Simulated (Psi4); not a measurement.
Here is a job for Psi4.
```
memory 2 GB

molecule mol {
-1 1
C     0.317138    0.547825   -0.195408
C    -0.035997   -0.708691    0.061981
O     0.812366    1.629497    0.083593
O    -1.139686   -1.345816    0.023272
H     0.931714   -1.304253   -0.054351
}

set {
  basis def2-svp
  reference rhf
  freeze_core true
}

energy('mp2')
print_variables()
```

Question: What does this run give for the number of basis functions, nuclear repulsion energy, MP2 correlation energy, total energy?

Answer: 
The number of basis functions is 61, the nuclear repulsion energy is 93.2290 Eh and the MP2 correlation energy is -0.6185 Eh. The total energy is -226.3886 Eh.

A gas-phase anion may not be bound at this level; its values then depend on the basis.
